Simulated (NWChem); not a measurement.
|  | SMILES | formula | geometry optimised at |
|---|---|---|---|
| A | [OH][Pb][I] | PbHOI, singlet | PBE0/def2-SVP |
| B | C=COB(N)F | C2H5BFNO | PBE0/def2-SVP |
| C | C#CB(Cl)C#C | C4H2BCl | PBE-D3(BJ)/def2-SVP |
| D | [NH]=[Ta]([F])([F])[F] | TaNHF3 | PBE-D3(BJ)/def2-SVP |

**Question.** Rank by dipole moment, lowest first, as NWChem gives it at LC-wPBE (HJS exchange hole, range parameter 0.4 per bohr)/def2-SVP; def2 core potentials past Kr. Flexible species stand in one conformer each, which need not be the lowest.

**Answer.** D (0.61 D), C (1.75 D), B (3.21 D), A (5.63 D)
